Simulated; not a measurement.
The numbers below are computed, except where a source is named.
Question: The mean radii <r> (bohr) of the occupied orbitals of an atom or ion are listed with their occupations. Code: a radial shooting solver on a logarithmic mesh with Libxc functionals. Model: scalar-relativistic Kohn-Sham, LDA (Slater exchange, Perdew-Wang correlation), spin-polarised, spherical densities, finite nucleus; Fermi nuclear charge, rms radius of each element as measured or else 0.836 A^(1/3) + 0.57 fm.

| orbital | occ. | <r> |
|---|---|---|
| 1s down | 1 | 0.01181 |
| 1s up | 1 | 0.01181 |
| 2s up | 1 | 0.04953 |
| 2s down | 1 | 0.04953 |
| 2p up | 3 | 0.04752 |
| 2p down | 3 | 0.04752 |
| 3s up | 1 | 0.1282 |
| 3s down | 1 | 0.1282 |
| 3p up | 3 | 0.1346 |
| 3p down | 3 | 0.1346 |
| 3d up | 5 | 0.1231 |
| 3d down | 5 | 0.1231 |
| 4s up | 1 | 0.2750 |
| 4s down | 1 | 0.2750 |
| 4p up | 3 | 0.3005 |
| 4p down | 3 | 0.3005 |
| 4d up | 5 | 0.3104 |
| 4d down | 5 | 0.3104 |
| 4f up | 7 | 0.2996 |
| 4f down | 7 | 0.2996 |
| 5s up | 1 | 0.5557 |
| 5s down | 1 | 0.5556 |
| 5p up | 3 | 0.6319 |
| 5p down | 3 | 0.6317 |
| 5d up | 5 | 0.7295 |
| 5d down | 5 | 0.7293 |
| 6s up | 1 | 1.227 |
| 6s down | 1 | 1.229 |
| 6p up | 3 | 1.571 |
| 6p down | 3 | 1.575 |
| 5f up | 7 | 1.075 |
| 5f down | 6 | 1.080 |

Name the element and its charge. Open shells, if any, are filled with parallel spins first.

Answer: Z = 101, mendelevium, charge +2: Md2+ in [Rn] 5f13. The 1s radius gives Z: for a bare nucleus <r> = (2 gamma + 1)/(2Z) with gamma = sqrt(1 - (Z/c)^2), 0.01164 bohr for Z = 101, and screening makes it slightly larger (0.01181 here). The occupations add up to 99, and the charge is Z minus that.

The calculation behind this took 0.37 s on one thread (processor not recorded).
